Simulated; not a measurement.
A set of 12 reactions (group exchange), with CCSD(T)/CBS values in kJ/mol:

```tsv
reaction	ΔE
`[OH][Ti]12345678([Cl])([C@H]9[C@@H]1[C@@H]2[C@@H]3[C@H]94)[C@H]1[C@@H]5[C@@H]6[C@@H]7[C@H]18` + CH₄ → `[CH3][Ti]12345678([OH])([C@H]9[C@@H]1[C@@H]2[C@@H]3[C@H]94)[C@H]1[C@@H]5[C@@H]6[C@@H]7[C@H]18` + HCl	176.4
`[CH3][Ga]([Cl])[N]=C=O` + SiH₄ → `[CH3][Ga]([SiH3])[Cl]` + `N=C=O`	70.8
`[CH3][SnH]([F])[Cl]` + SiH₄ → `[CH3][SnH]([SiH3])[Cl]` + H–F	32.6
`[SiH3]P[NH][SbH2]` + SiH₄ → `[SiH3]P[SiH3]` + `[NH2][SbH2]`	-51.9
`[CH3][SnH]([F])[Cl]` + `CC(Cl)CCl` → `[CH3][SnH]([F])[CH2]Cl` + `CC(Cl)Cl`	158.1
`[OH][Ti]12345678([Cl])([C@H]9[C@@H]1[C@@H]2[C@@H]3[C@H]94)[C@H]1[C@@H]5[C@@H]6[C@@H]7[C@H]18` + CH₄ → `[CH3][Ti]12345678([Cl])([C@H]9[C@@H]1[C@@H]2[C@@H]3[C@H]94)[C@H]1[C@@H]5[C@@H]6[C@@H]7[C@H]18` + H₂O	114.8
`CO[SiH](C)[SeH]` + `[SiH3]C=S` → `S=C[SiH2][SeH]` + `CO[SiH2]C`	14.4
`[SiH3]P[NH][SbH2]` + `O[SiH3]` → `O[SiH2]P[SiH3]` + `[NH2][SbH2]`	-57.3
`C[O][W](=[O])([OH])=[S]` + CH₄ → `[CH3][W](=[O])([OH])=[S]` + CH₃OH	117.0
`CO[SiH](C)[SeH]` + `CC=C=N` → `CC([SeH])=C=N` + `CO[SiH2]C`	118.1
`[CH3][SnH]([F])[Cl]` + `CCl` → `[CH3][SnH]([F])[CH2]Cl` + HCl	115.9
`[CH3][SnH]([F])[Cl]` + `C=CC(=C)C` → `C=[CH][SnH]([CH3])[F]` + `C=C(C)Cl`	155.7
```

Gas-phase electronic energies from the program, PBE0-D4/def2-TZVP geometries. CCSD(T)/CBS is the MP2 limit (def2-TZVPP, def2-QZVPP) plus CCSD(T) − MP2 in def2-TZVPP, frozen cores. This one scheme is used for every species. DFT in def2-TZVPP. B3LYP here is the variant with VWN-RPA as its local correlation; programs differ in this. def2 core potentials past Kr. For Ga, Sb, Se, Sn, Ti, W outer-core shells are correlated without core-valence functions, which leaves a few kJ/mol of doubt a bond. Scalar relativity is left out up to krypton. One conformer a species, not always the lowest.

Problem. Give the mean, mean absolute and largest difference (level minus CCSD(T)/CBS, kJ/mol) for: r2SCAN-D4, PBE0-D4, B3LYP-D4, ωB97X-V, ωB97M-V, B2PLYP, r2SCAN, B3LYP, MP2/def2-TZVPP, SCS-MP2/def2-TZVPP, CCSD/def2-TZVPP, CCSD(T)/def2-TZVPP, HF/def2-QZVPP, HF/CBS(def2). (Best estimate.)

Solution. The program gave:
| level | mean | mean absolute | largest |
| --- | --- | --- | --- |
| r2SCAN-D4 | 4.5 | 8.5 | 23.2 |
| PBE0-D4 | -1.1 | 5.2 | -14.1 |
| B3LYP-D4 | 5.3 | 7.2 | 18.7 |
| ωB97X-V | 3.3 | 4.0 | 12.1 |
| ωB97M-V | 1.7 | 2.5 | 8.1 |
| B2PLYP | 5.7 | 7.1 | 19.1 |
| r2SCAN | 4.7 | 9.1 | 24.9 |
| B3LYP | 5.7 | 8.1 | 25.7 |
| MP2/def2-TZVPP | 0.2 | 4.3 | 11.8 |
| SCS-MP2/def2-TZVPP | 2.1 | 5.4 | 14.6 |
| CCSD/def2-TZVPP | -0.5 | 2.8 | -9.0 |
| CCSD(T)/def2-TZVPP | -0.6 | 2.7 | -7.6 |
| HF/def2-QZVPP | 15.8 | 16.6 | 29.7 |
| HF/CBS(def2) | 15.9 | 16.7 | 30.2 |

The largest T1 diagnostic in the set is 0.023, for `[CH3][W](=[O])([OH])=[S]` (customary mark 0.02).

CCSD(T)/CBS is a level of theory with its own doubt, and the functionals carry their triple-zeta basis error, so these figures describe this set and don't rank the functionals.

Wall-clock times of runs on species here (2 to 27 atoms): PBE0-D4/def2-TZVPP single point (34 runs), 0.15 to 6 s each on 2 to 11 threads, plus one NVIDIA H100 GPU for 4 of the runs; B3LYP-D4/def2-TZVPP single point (34 runs), 0.25 to 10 s each on 2 to 11 threads, plus one NVIDIA H100 GPU for 4 of the runs; B97M-V/def2-TZVPP single point (29 runs), 0.45 to 19 s each on 2 to 11 threads, plus one NVIDIA H100 GPU for 3 of the runs; CCSD(T)/def2-QZVPP single point (8 runs), 0.75 to 87 s each on 2 threads; PBE0-D4/def2-TZVP relaxation (34 runs), 0.65 s to 3.3 min each on 2 to 11 threads, plus one NVIDIA H100 GPU for 5 of the runs; PBE0-D4/def2-TZVP vibrational analysis (26 runs), 0.8 s to 4.3 min each on 2 to 4 threads. They ran on various AMD EPYC, Arm Neoverse and Intel Xeon processors (where recorded). Some hosts and some GPUs were shared with other jobs. The program was a development build.
